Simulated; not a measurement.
Problem. Ac-, 90 electrons, occupied as [Rn] 6d2 7s2. Calculated with a radial shooting solver on a logarithmic mesh with Libxc functionals: scalar-relativistic Kohn-Sham, LDA (Slater exchange, VWN5 correlation), spin-polarised, spherical densities, point nucleus; open shells are filled with parallel spins first (spin-orbit coupling, left out, can overturn this in heavy ions); hard spherical wall at 3 bohr. Some entries of the table are withheld. Estimate them.

orbital  occ.  eigenvalue (eV)  <1/r> (bohr^-1)  <r^2> (bohr^2)
1s up       1        -106993.6            115.9       0.0002870
1s down     1        -106993.6            115.9       0.0002870
2s up       1        -19712.78            27.29        0.004309
2s down     1        -19712.68            27.29        0.004309
2p up       3        -16544.45            23.15        0.003793
2p down     3        -16544.36            23.15        0.003793
3s up       1        -4878.890            10.08         0.02762
3s down     1        -4878.835            10.08         0.02762
3p up       3        -3992.185            8.904         0.02929
3p down     3        -3992.128            8.904         0.02929
3d up       5        -3184.263            8.295         0.02433
3d down     5        -3184.185            8.295         0.02433
4s up       1        -1175.513            4.383          0.1288
4s down     1        -1175.418            4.383          0.1288
4p up       3        -885.6906            3.881          0.1496
4p down     3        -885.5946            3.881          0.1495
4d up       5        -581.1950            3.503          0.1644
4d down     5        -581.0843            3.503          0.1644
4f up       7        -253.3201            3.150          0.1696
4f down     7        -253.2020            3.150          0.1695
5s up       1        -217.3340            1.939          0.5739
5s down     1        -217.0348            1.939          0.5739
5p up       3        -130.3273            1.668          0.7389
5p down     3        -130.0330            1.668          0.7388
5d up       5         -36.9655            1.341           1.104
5d down     5         -36.6446            1.343           1.101
6s up       1          -3.3347           0.8124           2.730
6s down     1          -2.4869           0.8171           2.711
6p up       3          18.1557           0.7212           3.309
6p down     3          19.2309           0.7245           3.295
6d up       2              (1)           0.6946           3.827
6d down     0              (2)           0.6948           3.823
7s up       1          72.1891           0.7733           3.924
7s down     1          73.0811           0.7708           3.938
7p up       0          97.2654           0.8012           3.810
7p down     0          98.0668           0.8001           3.819
7d up       0         134.8240           0.8430           3.653
7d down     0         135.6088           0.8434           3.655

Solution. 
(1) 6d up eigenvalue (eV): 46.6900
(2) 6d down eigenvalue (eV): 47.8924

The calculation behind this took 0.31 s of wall time on one thread (processor not recorded).
